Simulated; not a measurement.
Reactions of H8N2OSi2, SMILES `N[SiH2][SiH](N)O`.

Calculated with an electronic-structure code (gas phase, PBE0-D4/def2-TZVP geometries, no zero-point term in ΔE). CBS: MP2 limit from def2 TZ/QZ plus the TZ coupled-cluster correction, frozen cores. This one scheme is used for every species. DFT in def2-TZVPP. Open shells (•) are unrestricted, without spin–orbit coupling. Each species was taken in one conformer, which may not be the lowest.

```csv
reaction,ωB97M-V (kJ/mol),MP2/CBS(def2) (kJ/mol),B2PLYP (kJ/mol)
`N[SiH2][SiH](N)O` + HCl → `N[SiH2][SiH](N)Cl` + H₂O,-16,-23,-13
`N[SiH2][SiH](N)O` + CH₄ → `C[SiH2][SiH](N)O` + NH₃,44,45,46
`N[SiH2][SiH](N)O` + `N[SiH2]S` → `N[SiH2]S[SiH](N)O` + `N[SiH3]`,-111,-120,-107
`N[SiH2][SiH](N)O` + `N[SiH](O)Cl` → `N[Si@H](Cl)O[Si@@H](N)O` + `N[SiH3]`,-155,-159,-155
`N[SiH2][SiH](N)O` → `N[SiH2]`• + `N[SiH]O`•,330,331,304
`N[SiH2][SiH](N)O` + H₂S → `N[SiH2][SiH](O)S` + NH₃,-10,-15,-9
`N[SiH2][SiH](N)O` → `N[SiH3]` + `N[Si]O`,105,124,103
`N[SiH2][SiH](N)O` → `N[SiH](N)O` + `[SiH2]`,182,204,183
`N[SiH2][SiH](N)O` → `N[SiH](N)O[SiH3]`,-153,-158,-155
`N[SiH2][SiH](N)O` + H–F → `N[SiH2][SiH](O)F` + NH₃,-91,-84,-94
```

Question: Give the CCSD(T)/CBS values in the same order. (An estimate is asked.)

Answer: The calculation gave: -18, 43, -109, -153, 329, -11, 117, 189, -152, -87 kJ/mol.

Largest T1 diagnostic: 0.015, for `N[SiH2]`•.

Wall-clock times of runs on species here (2 to 14 atoms): PBE0-D4/def2-TZVPP single point (22 runs), 0.15 to 15 s each on 2 to 4 threads, plus one NVIDIA H100 GPU for 3 of the runs; PBE0-D4/def2-TZVP vibrational analysis (16 runs), 0.8 s to 2.7 min each on 2 to 4 threads. They ran on various AMD EPYC and Arm Neoverse processors (where recorded). Some hosts and some GPUs were shared, so the times are rough. The program was a development build.
